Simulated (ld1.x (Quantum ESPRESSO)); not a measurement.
**PBE ultrasoft dataset for U (Z = 92), scalar-relativistic all-electron reference.**

* Element: U (Z = 92)
* Generator: ld1.x (Quantum ESPRESSO) 7.5
* Type: ultrasoft
* Functional: PBE
* Relativity: scalar-relativistic
* Frozen core: [Xe] 4f14 5d10
* Valence charge: 14
* Reference configuration: 5f3 6s2 6p6 6d1.5 7s1.5 7p0
* Partial waves: 6s (bound): rcut 1.62, rcutus 1.82 bohr; 7s (bound): rcut 1.62, rcutus 1.82 bohr; 6p (bound): rcut 2.62, rcutus 2.88 bohr; 7p (bound, empty): rcut 2.62, rcutus 2.88 bohr; 6d (bound): rcut 3.22, rcutus 4.04 bohr; 6d channel at 1.15 Ry: rcut 3.22, rcutus 4.04 bohr; 5f (bound): rcut 1.26, rcutus 1.40 bohr; 5f channel at 2.25 Ry: rcut 1.26, rcutus 1.40 bohr
* Local potential: all-electron potential smoothed inside 1.88 bohr (lloc = -2)
* Core correction: a·sin(br)/r model core inside 1.45 bohr
* Augmentation charge: built from norm-conserving waves at rcut, not smoothed further

Poles of the logarithmic derivatives, all-electron (AE) and pseudo (PS). s: poles at 0.2, 3.4 (AE) and 0.4, 3.9 (PS) Ry. p: poles at -1.7, 1.0, 4.5 (AE) and -1.7, -0.1, 1.6 (PS) Ry. d: poles at 0.1, 2.4 (AE) and 0.1, 1.5, 4.3 (PS) Ry. f: poles at -0.2, 1.7, 4.5 (AE) and -0.2, 1.7, 4.5 (PS) Ry. Test radius 4.41 bohr.

- Configuration tests: test run stopped at test 5 of 7 (negative rho)
- Lowest eigenvalue of the overlap operator: 0.08 (p channel)

An occupied level of the Bessel-basis test differs from the generator's by 0.52 Ry, so cutoffs and ghosts were not judged. The potential misses its own reference levels by up to 0.5 eV.

Timing: the calculation behind this needed 2.6 s (wall time) on one thread (processor not recorded).
